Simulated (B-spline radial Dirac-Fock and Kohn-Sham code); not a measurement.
Binding energies of Pa¹⁴⁺

System: protactinium as Pa¹⁴⁺, configuration 1s2 2s2 2p6 3s2 3p6 3d10 4s2 4p6 4d10 4f14 5s2 5p6 5d9; nuclear rms radius 5.6995 fm (A = 231).

The run's input, task.json:

```json
{"items": [{
  "Z": 91,
  "q": 14,
  "cfg": [[1, 0, 2], [2, 0, 2], [2, 1, 6], [3, 0, 2], [3, 1, 6], [3, 2, 10], [4, 0, 2], [4, 1, 6], [4, 2, 10], [4, 3, 14], [5, 0, 2], [5, 1, 6], [5, 2, 9]],
  "A": 231,
  "rrms": 5.6995,
  "do": ["binding"]
}]}
```

Command: `python xray_run.py task.json out`

Model: ΔSCF Dirac-Fock with Breit, self-energy and vacuum polarisation, finite nucleus, configuration average. Program: a B-spline atomic structure program. Electron correlation is not included. Energies are counted from the vacuum level. Subshells whose hole state is unreliable or did not converge are left out.

All terms are in eV, carry their sign (relaxation lowers the binding energy) and add up to the binding energy; ⟨r⟩ is the mean radius of the orbital in the initial state.

| subshell | −ε (Koopmans) | relaxation | Gaunt | retardation | self-energy | vacuum polarisation | binding energy | ⟨r⟩ (bohr) |
| --- | --- | --- | --- | --- | --- | --- | --- | --- |
| K (1s) | 113647.0 | -96.57 | -511.06 | 49.25 | -326.52 | 80.29 | 112842.4 | 0.014 |
| L1 (2s) | 21513.3 | -55.21 | -61.72 | 4.76 | -52.96 | 12.52 | 21360.7 | 0.057 |
| L2 (2p1/2) | 20718.2 | -60.92 | -104.33 | 10.09 | -4.34 | 1.40 | 20560.1 | 0.047 |
| L3 (2p3/2) | 17088.3 | -55.09 | -66.56 | 15.74 | -4.83 | -0.37 | 16977.2 | 0.057 |
| M1 (3s) | 5666.0 | -28.47 | -12.15 | 0.93 | -12.46 | 2.92 | 5616.8 | 0.149 |
| M2 (3p1/2) | 5305.8 | -30.01 | -20.61 | 1.64 | -1.34 | 0.36 | 5255.9 | 0.141 |
| M3 (3p3/2) | 4463.0 | -26.84 | -12.69 | 3.17 | -1.28 | -0.11 | 4425.2 | 0.159 |
| M4 (3d3/2) | 3893.5 | -30.43 | -9.22 | 0.90 | 0.79 | -0.13 | 3855.4 | 0.137 |
| N1 (4s) | 1648.2 | -10.11 | -2.80 | 0.22 | -3.31 | 0.78 | 1633.0 | 0.325 |
| N2 (4p1/2) | 1485.4 | -10.25 | -4.82 | 0.37 | -0.30 | 0.09 | 1470.5 | 0.324 |
| N3 (4p3/2) | 1263.8 | -8.67 | -2.69 | 0.76 | -0.29 | -0.04 | 1252.9 | 0.359 |
| N4 (4d3/2) | 1002.8 | -8.87 | -1.53 | 0.13 | 0.22 | -0.04 | 992.7 | 0.356 |
| N6 (4f5/2) | 617.5 | -9.16 | 0.05 | -0.08 | 0.19 | -0.03 | 608.5 | 0.357 |
| N7 (4f7/2) | 607.0 | -8.91 | 0.34 | -0.07 | 0.15 | -0.03 | 598.5 | 0.363 |
| O1 (5s) | 547.1 | -1.85 | -0.66 | 0.05 | -0.83 | 0.20 | 544.0 | 0.681 |
| O2 (5p1/2) | 481.2 | -1.73 | -1.08 | 0.08 | -0.06 | 0.02 | 478.4 | 0.705 |
| O3 (5p3/2) | 427.7 | -1.34 | -0.57 | 0.18 | -0.06 | -0.01 | 425.9 | 0.772 |
| O4,5 (5d) | 321.6 | -1.04 | -0.16 | 0.02 | 0.04 | -0.01 | 320.5 | 0.867 |

For the deepest level, K (1s), the Breit terms make up -0.409 % of the binding energy, QED -0.218 % and orbital relaxation -0.086 %.

Going to the tabulated ground configuration of the next ion removes an electron from O4,5 (5d), computed at 320.5 eV. NIST lists 316 ± 3 eV as the ionisation energy of this species (theoretical), -4.48 eV from the computed value. Where a p, d or f shell is open in either ion the computed value averages over both j values and all terms, while the table refers to the lowest levels; that difference holds spin-orbit splitting (largest in heavy or highly charged ions), term energies where several electrons share open shells, and correlation, and it can reach 10 % or more.
